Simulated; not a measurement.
Results of a calculation; reference values are marked as such.
Polarisability of the astatine ion At+, [Hg] 6p4, at imaginary frequency. Level of theory: scalar-relativistic Kohn-Sham, exchange-only LDA, spin-polarised, spherical densities, finite nucleus; open shells are filled with parallel spins first (spin-orbit coupling, left out, can overturn this in heavy ions); Fermi nuclear charge, rms radius 5.5391 fm (a radial shooting solver on a logarithmic mesh with Libxc functionals). Response by self-consistent Sternheimer equations with the Hartree and adiabatic exchange-only LDA kernel, the relativistic mass of each level held fixed and spin-orbit coupling left out.

w (hartree)  alpha1(iw) (bohr^3)
0.00266                    25.55
0.0143                     25.53
0.0360                     25.39
0.0697                     24.96
0.118                      23.96
0.186                      22.01
0.280                      18.94
0.413                      14.96
0.605                      10.77
0.892                      7.111
1.35                       4.365
2.12                       2.476
3.59                       1.218
6.94                      0.4536
17.5                      0.1062

Static values: alpha1 = 25.55 bohr^3 (3.786 angstrom^3; uncoupled 41.75). C6 = 258.8, triple-dipole C9 = 4648 atomic units. One-pole (London) frequency 4 C6 / (3 alpha1^2) = 0.528 hartree, against 0.462 for minus the highest occupied eigenvalue.

The calculation behind this needed 4.5 s of wall time on one thread (processor not recorded).
